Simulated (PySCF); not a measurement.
PySCF was given this input:
```python
from pyscf import gto, scf, dft

mol = gto.Mole()
mol.atom = '''
    Si    1.91291216    0.38741193    0.04448694
    F     1.19840064    1.27576329    1.20533952
    Si    0.21833074   -0.86108217   -0.92825914
    B    -1.50723209   -0.36526191   -0.13160462
    C    -2.00503603   -1.08216701    1.18028335
    C    -2.29558797    0.88752963   -0.67145485
    H     2.94698735   -0.30860804    0.80585054
    H     2.55883224    1.42374850   -0.75725970
    H     0.32749338   -0.65075709   -2.38801076
    H     0.60071361   -2.28243633   -0.78342115
    H    -3.05131529   -0.90775020    1.42552201
    H    -1.83320079   -2.15784137    1.18320430
    H    -1.41942678   -0.68686729    2.01400229
    H    -3.34706446    0.91586786   -0.39042624
    H    -1.83535314    1.77501080   -0.22954767
    H    -2.23076827    1.02328047   -1.75010649
'''
mol.basis = 'def2-sv(p)'
mol.verbose = 4
mol.max_memory = 1800
mol.build()

mf = dft.RKS(mol)
mf.xc = 'r2scan'
mf = mf.density_fit(auxbasis='def2-universal-jkfit')
mf.kernel()
```

Task: Give the nuclear repulsion energy at the level PySCF with DF-R2SCAN/def2-SV(P).

Result: 345.2248 Eh

Task: Give the Mulliken (on the basis functions themselves) charges in atom order at the level DF-R2SCAN/def2-SV(P).

Result: Si1 0.49, F2 -0.37, Si3 -0.17, B4 -0.01, C5 -0.43, C6 -0.43, H7 -0.04, H8 -0.04, H9 0.03, H10 0.03, H11 0.14, H12 0.15, H13 0.17, H14 0.15, H15 0.17, H16 0.15

Task: Estimate the number of basis functions that DF-R2SCAN/def2-SV(P) returns for this input.

Result: 112

Task: Predict the HOMO energy from DF-R2SCAN/def2-SV(P).

Result: -6.93 eV

Task: Predict the HOMO-LUMO gap from DF-R2SCAN/def2-SV(P).

Result: 4.51 eV

Task: What dipole moment does DF-R2SCAN/def2-SV(P) give?

Result: 1.26 D
